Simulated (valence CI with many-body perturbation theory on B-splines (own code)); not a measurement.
E1 line list for Sg²⁴⁺

Calculated by relativistic CI+MBPT: four valence electrons over a frozen Dirac-Fock core [Xe] 4f14 5d10, a basis of 7 s, 7 p, 7 d, 7 f, 4 g, 2 h functions for each j, with the one-electron correlation potential Σ1 (screened to all orders), the two-electron term Σ2, the three-electron term Σ3, Breit, model QED; selected single and double excitations, second order for the rest, scaled by the run's own slope (own B-spline code, finite nucleus).

No measured levels were compared; by estimate terms of the open shell hold to a few per cent of their energy, and close levels can change places; configurations with another count of f electrons can be misplaced by thousands of cm⁻¹. The start configuration was taken from a lighter ion of the sequence.

Lines 201 to 250 of 536 in falling wavelength, among levels below 323590 cm⁻¹, chosen from the strongest by gf and those to the six lowest levels. Wavelengths and rates use the calculated energies, so an error of 2000 cm⁻¹ moves a line at 96.92 nm by 1.9 % and its rate by three times that or more. Electric multipoles are in the length gauge, E1 and E2 with the static RPA response of the core. Weak lines are less certain than strong ones. Lines between different terms over intervals too small for the method are left out, as are lines whose strength nearly cancels. Where a level lies close to another of its J and parity, the split of strength between their lines is uncertain. The highest levels of a list are the least certain.

Levels are named by their leading jj configuration (3d3/2^4 stands for four electrons in 3d with j = 3/2), which in mixed levels can hold well under half, so a name can repeat and another be missing. Letters in brackets count levels of one name in rising energy.

| λ vac (nm) | Upper | Lower | A (s⁻¹) | S (a.u.) with core polarisation | S without |
| --- | --- | --- | --- | --- | --- |
| 96.92 | (5f5/2 5f7/2^2 6s) J=5 [b] | (5f5/2 5f7/2 6s^2) J=4 | 1.22e+05 | 6.04e-04 | 8.97e-04 |
| 96.83 | (5f7/2^3 6s) J=6 | (5f7/2^2 6s^2) J=6 | 1.41e+05 | 8.24e-04 | 1.19e-03 |
| 96.68 | (5f5/2^3 5f7/2) J=5 [a] | (5f5/2^3 6s) J=5 | 5.44e+03 | 2.67e-05 | 3.93e-05 |
| 96.61 | (5f7/2^4) J=2 | (5f7/2^3 6s) J=2 [a] | 4.99e+05 | 1.11e-03 | 1.65e-03 |
| 96.45 | (5f5/2^2 5f7/2^2) J=5 [e] | (5f5/2 5f7/2^2 6s) J=5 [a] | 6.56e+04 | 3.20e-04 | 4.66e-04 |
| 96.01 | (5f5/2 5f7/2^3) J=3 [b] | (5f5/2 5f7/2^2 6s) J=2 [d] | 2.59e+05 | 7.92e-04 | 1.16e-03 |
| 95.81 | (5f5/2 5f7/2^3) J=3 [c] | (5f5/2 5f7/2^2 6s) J=4 [e] | 1.04e+05 | 3.17e-04 | 4.63e-04 |
| 95.42 | (5f5/2 5f7/2^2 6s) J=6 [b] | (5f5/2 5f7/2 6s^2) J=5 | 3.07e+04 | 1.71e-04 | 2.47e-04 |
| 95.11 | (5f5/2 5f7/2^2 6s) J=1 [a] | (5f5/2^2 6s^2) J=0 | 6.11e+04 | 7.78e-05 | 1.18e-04 |
| 94.71 | (5f7/2^4) J=5 | (5f7/2^3 6s) J=6 | 7.29e+04 | 3.36e-04 | 4.95e-04 |
| 94.61 | (5f5/2^2 5f7/2^2) J=3 [e] | (5f5/2 5f7/2^2 6s) J=4 [a] | 3.41e+05 | 9.98e-04 | 1.46e-03 |
| 94.33 | (5f5/2^2 5f7/2^2) J=3 [a] | (5f5/2^2 5f7/2 6s) J=4 [b] | 1.16e+05 | 3.35e-04 | 4.88e-04 |
| 94.00 | (5f5/2^3 5f7/2) J=6 [b] | (5f5/2^2 5f7/2 6s) J=6 [b] | 7.35e+04 | 3.92e-04 | 5.72e-04 |
| 93.94 | (5f5/2 5f7/2^2 6s) J=6 [d] | (5f5/2 5f7/2 6s^2) J=6 | 7.17e+04 | 3.82e-04 | 5.37e-04 |
| 93.92 | (5f5/2 5f7/2^3) J=8 [b] | (5f7/2^3 6s) J=8 | 6.82e+05 | 4.74e-03 | 6.95e-03 |
| 93.83 | (5f5/2^2 5f7/2 6s) J=4 [b] | (5f5/2^2 6s^2) J=4 | 5.48e+04 | 2.01e-04 | 3.02e-04 |
| 93.35 | (5f5/2^2 5f7/2^2) J=5 [f] | (5f5/2 5f7/2^2 6s) J=4 [c] | 1.31e+05 | 5.79e-04 | 8.49e-04 |
| 92.99 | (5f5/2^3 5f7/2) J=4 [c] | (5f5/2^2 5f7/2 6s) J=5 [b] | 2.35e+05 | 8.40e-04 | 1.23e-03 |
| 92.64 | (5f5/2^2 5f7/2^2) J=5 [d] | (5f5/2^2 5f7/2 6s) J=4 [d] | 3.81e+05 | 1.65e-03 | 2.40e-03 |
| 92.25 | (5f5/2^2 5f7/2^2) J=3 [b] | (5f5/2^2 5f7/2 6s) J=4 [b] | 4.12e+05 | 1.12e-03 | 1.62e-03 |
| 91.95 | (5f5/2 5f7/2^3) J=6 [b] | (5f5/2 5f7/2^2 6s) J=5 [d] | 6.53e+04 | 3.26e-04 | 4.78e-04 |
| 91.81 | (5f5/2 5f7/2^3) J=4 [b] | (5f5/2 5f7/2^2 6s) J=4 [d] | 1.09e+05 | 3.74e-04 | 5.41e-04 |
| 91.63 | (5f5/2^2 5f7/2^2) J=4 [c] | (5f5/2^2 5f7/2 6s) J=3 [d] | 9.96e+04 | 3.40e-04 | 4.95e-04 |
| 91.62 | (5f5/2 5f7/2^3) J=3 [d] | (5f5/2 5f7/2^2 6s) J=3 [e] | 1.38e+05 | 3.67e-04 | 5.31e-04 |
| 91.41 | (5f7/2^4) J=8 | (5f7/2^3 6s) J=8 | 7.84e+04 | 5.02e-04 | 7.20e-04 |
| 91.22 | (5f5/2 5f7/2^3) J=10 | (5f5/2 5f7/2^2 6s) J=9 | 4.20e+04 | 3.30e-04 | 4.74e-04 |
| 91.08 | (5f5/2 5f7/2^3) J=4 [c] | (5f5/2^2 5f7/2 6s) J=3 [e] | 9.37e+04 | 3.14e-04 | 4.57e-04 |
| 90.93 | (5f5/2^3 5f7/2) J=2 [a] | (5f5/2^3 6s) J=1 | 2.03e+05 | 3.76e-04 | 5.46e-04 |
| 90.89 | (5f5/2^2 5f7/2^2) J=8 [c] | (5f5/2 5f7/2^2 6s) J=8 [a] | 1.81e+05 | 1.14e-03 | 1.66e-03 |
| 90.78 | (5f5/2^2 5f7/2 6s) J=4 [c] | (5f5/2^2 6s^2) J=4 | 1.29e+04 | 4.27e-05 | 6.46e-05 |
| 90.71 | (5f5/2^2 5f7/2^2) J=5 [f] | (5f5/2 5f7/2^2 6s) J=4 [b] | 1.56e+05 | 6.33e-04 | 9.30e-04 |
| 90.25 | (5f5/2 5f7/2^3) J=2 [c] | (5f5/2 5f7/2^2 6s) J=3 [e] | 2.75e+05 | 4.98e-04 | 7.26e-04 |
| 89.95 | (5f5/2 5f7/2^3) J=5 [d] | (5f7/2^3 6s) J=4 [a] | 1.34e+05 | 5.31e-04 | 7.68e-04 |
| 89.71 | (5f5/2^2 5f7/2^2) J=7 [b] | (5f5/2^2 5f7/2 6s) J=7 [b] | 7.56e+04 | 4.04e-04 | 6.03e-04 |
| 89.48 | (5f5/2^2 5f7/2^2) J=4 [d] | (5f5/2^2 5f7/2 6s) J=3 [d] | 1.67e+05 | 5.33e-04 | 7.76e-04 |
| 88.90 | (5f5/2^2 5f7/2^2) J=7 [c] | (5f5/2 5f7/2^2 6s) J=8 [a] | 1.70e+05 | 8.87e-04 | 1.29e-03 |
| 88.77 | (5f5/2 5f7/2^3) J=2 [a] | (5f5/2 5f7/2^2 6s) J=2 [a] | 2.47e+05 | 4.26e-04 | 6.33e-04 |
| 88.68 | (5f5/2^2 5f7/2^2) J=4 [h] | (5f5/2 5f7/2^2 6s) J=4 [g] | 1.20e+05 | 3.73e-04 | 5.51e-04 |
| 88.61 | (5f5/2 5f7/2^3) J=6 [c] | (5f5/2 5f7/2^2 6s) J=5 [d] | 1.93e+05 | 8.60e-04 | 1.27e-03 |
| 88.60 | (5f5/2^2 5f7/2 6s) J=3 [d] | (5f5/2^2 6s^2) J=2 | 6.68e+04 | 1.61e-04 | 2.31e-04 |
| 88.35 | (5f5/2 5f7/2^3) J=6 [a] | (5f5/2 5f7/2^2 6s) J=5 [b] | 8.57e+04 | 3.79e-04 | 5.48e-04 |
| 88.13 | (5f5/2 5f7/2^3) J=3 [d] | (5f5/2 5f7/2^2 6s) J=4 [g] | 1.94e+05 | 4.59e-04 | 6.78e-04 |
| 87.70 | (5f5/2^2 5f7/2^2) J=4 [g] | (5f7/2^3 6s) J=5 [a] | 3.43e+05 | 1.03e-03 | 1.50e-03 |
| 87.38 | (5f7/2^3 6s) J=5 [b] | (5f7/2^2 6s^2) J=6 | 2.14e+05 | 7.74e-04 | 1.12e-03 |
| 87.27 | (5f7/2^3 6s) J=3 [a] | (5f7/2^2 6s^2) J=4 | 2.21e+05 | 5.08e-04 | 7.47e-04 |
| 87.22 | (5f5/2 5f7/2^3) J=6 [b] | (5f5/2 5f7/2^2 6s) J=7 [c] | 2.50e+05 | 1.07e-03 | 1.56e-03 |
| 86.99 | (5f5/2^2 5f7/2^2) J=5 [b] | (5f5/2^2 5f7/2 6s) J=5 [b] | 9.25e+04 | 3.31e-04 | 4.92e-04 |
| 86.85 | (5f5/2 5f7/2^3) J=4 [b] | (5f5/2 5f7/2^2 6s) J=5 [c] | 1.30e+05 | 3.77e-04 | 5.51e-04 |
| 86.77 | (5f5/2 5f7/2^2 6s) J=1 [b] | (5f5/2^2 6s^2) J=0 | 1.37e+05 | 1.33e-04 | 1.98e-04 |
| 86.42 | (5f5/2^2 5f7/2 6s) J=3 [c] | (5f5/2^2 6s^2) J=4 | 1.09e+04 | 2.43e-05 | 3.64e-05 |

Time and hardware: the calculation behind this took 4.5 min (wall time) on one thread of Intel Xeon at 2.3 GHz. The host was shared, so the time is rough.
